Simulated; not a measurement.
Ideal-gas functions of `[OH][InH][Cl]` at 500 K and 1 bar, from a frequency run at PBE0-D4/def2-TZVP.

Molar mass 168.29 g/mol, point group Cs (symmetry number 1), electronic degeneracy 1, moments of inertia 49.384, 179.017, 228.401 u Å². Harmonic wavenumbers (cm⁻¹, unscaled): 121, 342, 349, 431, 439, 622, 833, 1925, 3881.

Use S(trans) = R[1.5 ln M + 2.5 ln T − 1.1517]; rotational temperatures θ = 24.2544 K / I; S(rot) = R[ln(√π/σ · √(T³/θAθBθC)) + 1.5]; for each mode x = 1.438777 ν̃/T, S = R[x/(eˣ − 1) − ln(1 − e⁻ˣ)] and H = RT x/(eˣ − 1); 1 cm⁻¹ = 0.0119627 kJ/mol; R = 8.31446 J/(mol·K).

Problem. By hand: the entropy, in J/(mol·K).

Solution. Translation 183.5. Rotation: θ = 0.4911, 0.1355, 0.1062 K, giving 115.3. Vibration, mode by mode: 17.13, 8.78, 8.62, 7.04, 6.90, 4.50, 2.79, 0.21, 0.00, in all 56.0. Electronic 0.0. Sum 354.8 J/(mol·K).

Problem. By hand: H − E and G − E in kJ/mol, counted from the electronic energy.

Solution. Zero-point energy ½ × 8943 × 0.0119627 = 53.5; thermal vibration 15.1; translation, rotation and pV give 4 RT = 16.6. H − E = 85.2 kJ/mol, and G − E = 85.2 − 500 × 354.8/1000 = -92.2 kJ/mol.

Vibration gives 16 % of the entropy, 17.1 J/(mol·K) of it from the mode under 150 cm⁻¹: soft modes count most, and the harmonic formula is weakest for them. The sum counts one conformer and one mirror image; others add a mixing term.

Wall times of runs on this molecule (5 atoms): PBE0-D4/def2-TZVP relaxation, 16 s; PBE0-D4/def2-TZVP vibrational analysis, 59 s. They ran on 2 threads (processor not recorded). The program was a development build.
